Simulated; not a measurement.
Computed with an electronic-structure code on PBE0-D4/def2-TZVP structures; ΔE is electronic, products minus reactants. CBS: MP2 limit from def2 TZ/QZ plus the TZ coupled-cluster correction, frozen cores. DFT in def2-TZVPP. B3LYP here is the variant with VWN-RPA as its local correlation; programs differ in this. HSE06 is defined as in plane-wave codes. Each species was taken in one conformer, which may not be the lowest.

Reaction (formal exchange of groups at a C–C bond): `CC(C)C(C)C(C)(C)C` + `FC1=CCC1` → `CC1=C(F)CC1` + `CC(C)C(C)C(C)C`

```json
{"level": "LDA (SPW92)", "ΔE (kcal/mol)": "-4.0", "difference from CCSD(T)/CBS": "-0.7"}
{"level": "revPBE-D4", "ΔE (kcal/mol)": "-4.8", "difference from CCSD(T)/CBS": "-1.5"}
{"level": "BLYP-D4", "ΔE (kcal/mol)": "-5.6", "difference from CCSD(T)/CBS": "-2.3"}
{"level": "r2SCAN-D4", "ΔE (kcal/mol)": "-4.9", "difference from CCSD(T)/CBS": "-1.6"}
{"level": "PBE0-D4", "ΔE (kcal/mol)": "-5.4", "difference from CCSD(T)/CBS": "-2.1"}
{"level": "B3LYP-D4", "ΔE (kcal/mol)": "-5.6", "difference from CCSD(T)/CBS": "-2.3"}
{"level": "r2SCANh-D4", "ΔE (kcal/mol)": "-4.9", "difference from CCSD(T)/CBS": "-1.6"}
{"level": "r2SCAN0-D4", "ΔE (kcal/mol)": "-4.9", "difference from CCSD(T)/CBS": "-1.6"}
{"level": "BHLYP-D4", "ΔE (kcal/mol)": "-5.6", "difference from CCSD(T)/CBS": "-2.3"}
{"level": "CAM-B3LYP-D4", "ΔE (kcal/mol)": "-5.3", "difference from CCSD(T)/CBS": "-2.0"}
{"level": "ωB97X-V", "ΔE (kcal/mol)": "-4.3", "difference from CCSD(T)/CBS": "-1.0"}
{"level": "ωB97M-V", "ΔE (kcal/mol)": "-3.7", "difference from CCSD(T)/CBS": "-0.4"}
{"level": "B2PLYP", "ΔE (kcal/mol)": "-5.8", "difference from CCSD(T)/CBS": "-2.5"}
{"level": "PBE-QIDH", "ΔE (kcal/mol)": "-4.7", "difference from CCSD(T)/CBS": "-1.4"}
{"level": "PBE", "ΔE (kcal/mol)": "-7.0", "difference from CCSD(T)/CBS": "-3.7"}
{"level": "revPBE", "ΔE (kcal/mol)": "-8.6", "difference from CCSD(T)/CBS": "-5.3"}
{"level": "BLYP", "ΔE (kcal/mol)": "-8.4", "difference from CCSD(T)/CBS": "-5.1"}
{"level": "r2SCAN", "ΔE (kcal/mol)": "-5.3", "difference from CCSD(T)/CBS": "-2.0"}
{"level": "PBE0", "ΔE (kcal/mol)": "-6.7", "difference from CCSD(T)/CBS": "-3.4"}
{"level": "B3LYP", "ΔE (kcal/mol)": "-7.8", "difference from CCSD(T)/CBS": "-4.5"}
{"level": "r2SCANh", "ΔE (kcal/mol)": "-5.4", "difference from CCSD(T)/CBS": "-2.1"}
{"level": "r2SCAN0", "ΔE (kcal/mol)": "-5.4", "difference from CCSD(T)/CBS": "-2.1"}
{"level": "HSE06", "ΔE (kcal/mol)": "-6.7", "difference from CCSD(T)/CBS": "-3.4"}
{"level": "BHLYP", "ΔE (kcal/mol)": "-7.1", "difference from CCSD(T)/CBS": "-3.8"}
{"level": "CAM-B3LYP", "ΔE (kcal/mol)": "-6.5", "difference from CCSD(T)/CBS": "-3.2"}
{"level": "LC-ωPBE", "ΔE (kcal/mol)": "-5.9", "difference from CCSD(T)/CBS": "-2.6"}
{"level": "RPA@PBE/def2-TZVPP", "ΔE (kcal/mol)": "-2.9", "difference from CCSD(T)/CBS": "0.4"}
{"level": "MP2/def2-SVP", "ΔE (kcal/mol)": "-3.8", "difference from CCSD(T)/CBS": "-0.5"}
{"level": "CCSD/def2-SVP", "ΔE (kcal/mol)": "-4.6", "difference from CCSD(T)/CBS": "-1.3"}
{"level": "HF/def2-TZVPP", "ΔE (kcal/mol)": "-8.1", "difference from CCSD(T)/CBS": "-4.8"}
{"level": "MP2/def2-TZVPP", "ΔE (kcal/mol)": "-2.8", "difference from CCSD(T)/CBS": "0.5"}
{"level": "SCS-MP2/def2-TZVPP", "ΔE (kcal/mol)": "-3.7", "difference from CCSD(T)/CBS": "-0.4"}
{"level": "CCSD/def2-TZVPP", "ΔE (kcal/mol)": "-3.9", "difference from CCSD(T)/CBS": "-0.6"}
{"level": "CCSD(T)/def2-TZVPP", "ΔE (kcal/mol)": "-3.2", "difference from CCSD(T)/CBS": "0.1"}
{"level": "HF/def2-QZVPP", "ΔE (kcal/mol)": "-8.1", "difference from CCSD(T)/CBS": "-4.8"}
{"level": "MP2/def2-QZVPP", "ΔE (kcal/mol)": "-2.8", "difference from CCSD(T)/CBS": "0.5"}
{"level": "SCS-MP2/def2-QZVPP", "ΔE (kcal/mol)": "-3.7", "difference from CCSD(T)/CBS": "-0.4"}
{"level": "HF/CBS(def2)", "ΔE (kcal/mol)": "-8.1", "difference from CCSD(T)/CBS": "-4.8"}
{"level": "MP2/CBS(def2)", "ΔE (kcal/mol)": "-2.9", "difference from CCSD(T)/CBS": "0.4"}
{"level": "CCSD/CBS(def2)", "ΔE (kcal/mol)": "-4.0", "difference from CCSD(T)/CBS": "-0.7"}
{"level": "CCSD(T)/CBS", "ΔE (kcal/mol)": "-3.3", "difference from CCSD(T)/CBS": "0"}
```

Largest T1 diagnostic among the species: 0.011.

The D4 term adds +2.1 kcal/mol with B3LYP and +1.2 kcal/mol with PBE0; it sums over pairs of atoms, weighted by their polarisabilities, and B3LYP, whose exchange is more repulsive, gets the larger term. In def2-TZVPP, CCSD(T) changes the Hartree–Fock value by +4.9 kcal/mol (the triples alone add +0.7 kcal/mol) and MP2 changes it by +5.3 kcal/mol.

CCSD(T)/CBS has its own doubt, a few kJ/mol and more with outer-core shells, so smaller differences from it don't rank the levels.

Wall times of runs on species here (10 to 29 atoms): BLYP-D4/def2-TZVPP single point (4 runs), 1.4 to 10 s each on 2 to 6 threads, plus one NVIDIA H100 GPU for 2 of the runs; CAM-B3LYP-D4/def2-TZVPP single point (4 runs), 1.9 to 9.5 s each on 2 to 6 threads, plus one NVIDIA H100 GPU for 2 of the runs; r2SCAN0-D4/def2-TZVPP single point (4 runs), 2.3 to 16 s each on 2 to 6 threads, plus one NVIDIA H100 GPU for 2 of the runs; r2SCAN-D4/def2-TZVPP single point (4 runs), 2.8 to 13 s each on 2 to 6 threads, plus one NVIDIA H100 GPU for 2 of the runs; wB97M-V/def2-TZVPP single point (4 runs), 3.2 to 25 s each on 2 to 6 threads, plus one NVIDIA H100 GPU for 2 of the runs; PBE0-D4/def2-TZVP vibrational analysis (2 runs), 2 to 5 min each on 2 to 4 threads. They ran on AMD EPYC 7R13 or Arm Neoverse V1 (where recorded). Some hosts and some GPUs were shared, so the times are rough. The program was a development build.
